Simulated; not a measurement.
Reaction (isomerisation): `B[SiH](C)CF` → `BC(F)C[SiH3]`

Calculated with an electronic-structure code (gas phase, PBE0-D4/def2-TZVP geometries, no zero-point term in ΔE). CBS: MP2 limit from def2 TZ/QZ plus the TZ coupled-cluster correction, frozen cores. DFT in def2-TZVPP. B3LYP here is the variant with VWN-RPA as its local correlation; programs differ in this. One conformer a species, not always the lowest.

`B[SiH](C)CF`:

Z-matrix (Å, degrees):
```
Si
C 1 1.873
C 1 1.901 2 109.7
B 1 2.010 2 115.2 3 -126.1
H 1 1.501 2 110.1 3 115.8
H 2 1.093 1 110.3 3 59.9
H 2 1.092 1 110.9 3 179.5
H 2 1.092 1 111.3 3 -59.9
F 3 1.398 1 109.4 2 -64.9
H 3 1.095 1 111.6 2 175.8
H 3 1.095 1 112.2 2 54.5
H 4 1.197 1 122.3 2 -25.5
H 4 1.197 1 120.7 2 157.7
```

`BC(F)C[SiH3]`:

Cartesian coordinates in Å:
```
B -1.896 0.486 -0.771
C -0.607 0.913 -0.040
F -0.713 1.000 1.349
C 0.219 -0.334 -0.419
Si 1.596 -0.667 0.834
H -2.745 -0.099 -0.170
H -1.957 0.624 -1.956
H -0.088 1.811 -0.380
H -0.400 -1.244 -0.467
H 0.665 -0.196 -1.406
H 2.372 0.580 1.057
H 2.495 -1.700 0.252
H 1.058 -1.173 2.118
```

```tsv
level	ΔE (kJ/mol)
r2SCAN-D4	-5.5
ωB97X-V	-4.3
B3LYP	-0.8
r2SCANh	-5.5
CAM-B3LYP	-6.0
LC-ωPBE	-1.2
CCSD(T)/def2-SVP	-22.7
CCSD/CBS(def2)	-2.3
```

What does CCSD(T)/CBS give? (Best estimate.)

The calculation gave: -4.3 kJ/mol. The listed levels differ from it by -1.2, 0.0, 3.5, -1.2, -1.7, 3.1, -18.4, 2.0 kJ/mol.

Largest T1 diagnostic among the species: 0.012.

In def2-TZVPP, CCSD(T) changes the Hartree–Fock value by −5.5 kJ/mol (the triples alone add −2.0 kJ/mol) and MP2 changes it by −10.9 kJ/mol. From BLYP to BHLYP (50 % exact exchange), in def2-TZVPP and without D4, ΔE moves by −4.7 kJ/mol.

CCSD(T)/CBS has its own doubt, a few kJ/mol and more with outer-core shells, so smaller differences from it don't rank the levels.

Wall-clock times of runs on species here (13 atoms): LC-wPBE/def2-TZVPP single point (2 runs), 3.4 to 5 s each; PBE0-D4/def2-TZVPP single point (2 runs), 3.6 to 6.5 s each; CCSD(T)/def2-SVP single point (2 runs), 8 to 11 s each; wB97X-V/def2-TZVPP single point (2 runs), 9.5 to 14 s each; PBE0-D4/def2-TZVP vibrational analysis (2 runs), 3.7 to 5.4 min each; CCSD(T)/def2-TZVPP single point (2 runs), 4.1 to 6.1 min each. They ran on 4 threads of Arm Neoverse V1 (where recorded). Some hosts were shared, and the program was a development build.
